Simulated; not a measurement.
The numbers below are computed, except where a source is named.
All-electron atom: the neptunium ion Np21+ in [Xe] 4f14 5d4 (the NIST ground configuration).

Code: a radial shooting solver on a logarithmic mesh with Libxc functionals. Model: scalar-relativistic Kohn-Sham, LB94 model potential, spin-polarised, spherical densities, finite nucleus; open shells are filled with parallel spins first (spin-orbit coupling, left out, can overturn this in heavy ions); Fermi nuclear charge, rms radius 5.7436 fm.

Energy parts (hartree):
kinetic: 33834.8540
electron-nucleus: -71320.2240
Hartree: 9354.2224
(The LB94 potential has no energy functional, so no total or exchange-correlation energy is given.)

Orbitals (lengths in bohr, moments of r in powers of bohr; r(max) is where P^2 peaks):
orbital  occ.  eigenvalue (hartree)    r(max)
1s down     1             -4405.366  0.007964
1s up       1             -4405.364  0.007964
2s up       1             -842.5895   0.04746
2s down     1             -842.5768   0.04746
2p up       3             -701.1443   0.04067
2p down     3             -701.1345   0.04066
3s up       1             -226.9641    0.1344
3s down     1             -226.9485    0.1344
3p up       3             -187.7837    0.1374
3p down     3             -187.7684    0.1374
3d up       5             -154.2481    0.1123
3d down     5             -154.2206    0.1123
4s up       1             -71.04835    0.2990
4s down     1             -71.01351    0.2990
4p up       3             -58.24461    0.3199
4p down     3             -58.22022    0.3200
4d up       5             -45.50419    0.3226
4d down     5             -45.48658    0.3228
4f up       7             -32.09544    0.2782
4f down     7             -32.08378    0.2783
5s down     1             -28.48301    0.6080
5s up       1             -28.48191    0.6091
5p up       3             -24.19404    0.6711
5p down     3             -24.16250    0.6693
5d up       4             -19.62293    0.7374
5d down     0             -19.56376    0.7347

The highest occupied level is 5d up at -533.97 eV. The density falls to 0.001 e/bohr^3 at r = 1.73 bohr. For comparison, the ionisation energy in NIST's Atomic Spectra Database is 535 eV (theoretical). In exact Kohn-Sham theory the highest level is minus the ionisation energy; the functional's error, spin-orbit coupling or QED terms that a run lacks, the filling of open shells and the uncertainty of a tabulated value can all part the two. Spin moment in Bohr magnetons: 4. The electron density at the nucleus is 7.476e+06 e/bohr^3 (large components only). The spin density at the nucleus is -55.24 e/bohr^3 (1s 2.50, 2s -27.34, 3s 28.11, 4s 29.07, 5s -87.59).

Cost: the calculation behind this took 0.53 s on one thread (processor not recorded).
